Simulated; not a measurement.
Pa0.3+, 90.7 electrons, occupied as [Rn] 5f2 6d0.7 7s2 (fractional occupations, a model configuration). All-electron calculation, scalar-relativistic Kohn-Sham, PBEsol, spin-unpolarised, spherical densities, point nucleus. Program: a radial shooting solver on a logarithmic mesh with Libxc functionals.

Normalised radial functions P(r) = r R(r), r in bohr:

```
   r/bohr * 5d, o 6p, + 7s (the largest magnitude, 1.22, reaches the edge; | marks zero, & curves that meet)
 0.001688                             &+
 0.002706                             &+
 0.004373                             &+
 0.007068                             *&
  0.01142                             *+o
  0.01846                             +* o
  0.02959                            +|  *o
  0.04782                            +| o   *
  0.07729                          o  |+        *
   0.1249                         o   | +    *
   0.2019                    *      + |  o
   0.3236                *           +|    o
    0.523                     o       |   +       *
   0.8452                          o+ |                          *
    1.366                       +     |            *   o
    2.207                             | *   +        o
    3.567                             *   o        +
    5.719                             &      +
    9.242                             &+
```

5d: eigenvalue -95.059 eV, 2 radial nodes at r = 0.158, 0.435 bohr, <r> = 0.907 bohr, 90 % of the charge inside 1.32 bohr. 6p: eigenvalue -24.395 eV, 4 radial nodes at r = 0.0604, 0.172, 0.397, 0.906 bohr, <r> = 1.86 bohr, 90 % of the charge inside 2.69 bohr. 7s: eigenvalue -5.759 eV, 6 radial nodes at r = 0.0157, 0.0643, 0.165, 0.363, 0.774, 1.79 bohr, <r> = 3.99 bohr, 90 % of the charge inside 5.77 bohr.

The run behind this took 0.21 s on one thread (processor not recorded).
